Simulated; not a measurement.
Input for the program:
Input:
```yaml
crystal:
  periodic: [false, false, false]
  atoms:
    - {symbol: F, position_ang: [-0.61970144, 1.10330442, -0.05681889]}
    - {symbol: C, position_ang: [-0.00906407, -0.00843182, 0.30888598]}
    - {symbol: F, position_ang: [-0.64050898, -1.08653107, -0.11720652]}
    - {symbol: F, position_ang: [1.26625314, -0.01115214, -0.03189858]}
basis:
  gaussian:
    orbitals: 6-31G__.json
hamiltonian:
  xc: pbe0
magnetization: {spin_polarized: true, initial_magnetization: 1}
accuracy: high
```
The basis file holds 6-31G** in the JSON format of the Basis Set Exchange.

What is the computed number of basis functions (PBE0/6-31G**)?

60

Give the <S^2> at the level PBE0/6-31G**.

0.752

Give the total energy at the level PBE0/6-31G**.

-337.2345 Eh
